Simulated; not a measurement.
Correlation energies from several functionals, in hartree. Species: Fr [Rn] 7s1; Ir4+ [Xe] 4f14 5d5; B2+ [He] 2s1; Tc15+ [Ar] 3d10; Cm3+ [Rn] 5f7. All-electron calculation, non-relativistic Kohn-Sham, exchange-only PBE, spin-polarised, spherical densities, point nucleus. Program: a radial shooting solver on a logarithmic mesh with Libxc functionals. Every spin shell is full or empty, so the densities are truly spherical. Functionals are evaluated on that one density, not self-consistently.

functional       Fr     Ir4+        B2+    Tc15+     Cm3+
PW92        -9.0754  -7.7140   -0.18943  -3.0410  -10.020
VWN5        -9.1113  -7.7466   -0.19036  -3.0543  -10.060
PZ          -9.0861  -7.7136   -0.18860  -3.0431  -10.024
Wigner      -4.6654  -3.8758   -0.11104  -1.5402  -4.9807
PBE         -5.3656  -4.5018  -0.055244  -1.5416  -5.9728
PBEsol      -6.0012  -5.0422  -0.070984  -1.7621  -6.6615
LYP         -4.7023  -3.9832  -0.067157  -1.4891  -5.1385
P86         -6.0343  -5.0545  -0.057473  -1.8116  -6.6928
AM05        -8.5615  -7.2703   -0.16569  -2.8216  -9.4816
OP (B88)    -4.6114  -3.9037  -0.072807  -1.4855  -5.0617
TPSS        -5.3617  -4.4981  -0.053477  -1.5446  -5.9699
SCAN        -5.3960  -4.5291  -0.052924  -1.5164  -6.0244
B95         -6.6720  -5.6021  -0.068107  -1.9800  -7.4807
Tao-Mo      -5.2463  -4.3990  -0.038302  -1.4809  -5.8589

Run times: 5 timed runs behind this needed 0.07 to 0.26 s of wall time each (median 0.23 s), on one thread (processor not recorded).
